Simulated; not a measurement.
GeH3OS, SMILES `[OH][GeH2][S]` radical. Charge 0, multiplicity 2.

```json
{"atom": "O1", "x (Å)": "-0.133", "y (Å)": "-1.030", "z (Å)": "-0.991"}
{"atom": "Ge2", "x (Å)": "0.022", "y (Å)": "0.429", "z (Å)": "0.008"}
{"atom": "S3", "x (Å)": "1.103", "y (Å)": "0.041", "z (Å)": "1.891"}
{"atom": "H4", "x (Å)": "-0.419", "y (Å)": "-1.794", "z (Å)": "-0.484"}
{"atom": "H5", "x (Å)": "-1.361", "y (Å)": "0.942", "z (Å)": "0.455"}
{"atom": "H6", "x (Å)": "0.788", "y (Å)": "1.413", "z (Å)": "-0.880"}
```

Q: List the harmonic frequencies (cm⁻¹, unscaled) at PBE0-D4/def2-TZVP. (An estimate is asked.)

A: Computed: 155, 231, 403, 419, 623, 708, 765, 834, 942, 2127, 2188, 3889.

Q: Is this a minimum?

A: Yes, all 12 modes are real.

Q: Give the ideal-gas thermochemistry at 298.15 K and 1 bar (rigid rotor, harmonic oscillator; point group C1, symmetry number 1).

A: Zero-point energy 79.5 kJ/mol; H(298) − E = 95.2 kJ/mol; entropy 312.4 J/(mol·K), of which translation 168.9, rotation 106.0, vibration 31.7, electronic 5.8; G(298) − E = 2.0 kJ/mol.

Wall-clock times of runs on this molecule (6 atoms): PBE0-D4/def2-TZVP relaxation, 58 s; PBE0-D4/def2-TZVP vibrational analysis, 86 s. They ran on 2 threads (processor not recorded). The program was a development build.
